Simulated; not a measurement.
The gradient vanishes at this geometry of CHF.

```xyz
3

F      1.0241    -0.1658     0.0034
C     -0.1166     0.4749     0.0110
H     -0.9075    -0.3092    -0.0144
```
Charge 0, spin multiplicity 1.

Q: Is this stationary point a minimum or a saddle point for r2SCANh/def2-TZVP, unrestricted as run? Give the evidence from the Hessian.

A: Minimum. Harmonic wavenumbers (cm⁻¹): 1232, 1291, 2858. No other multiplicity that converged ends lower. With <S²> = 0.50, this M_S = 0 solution mixes singlet and triplet and is not a pure singlet.
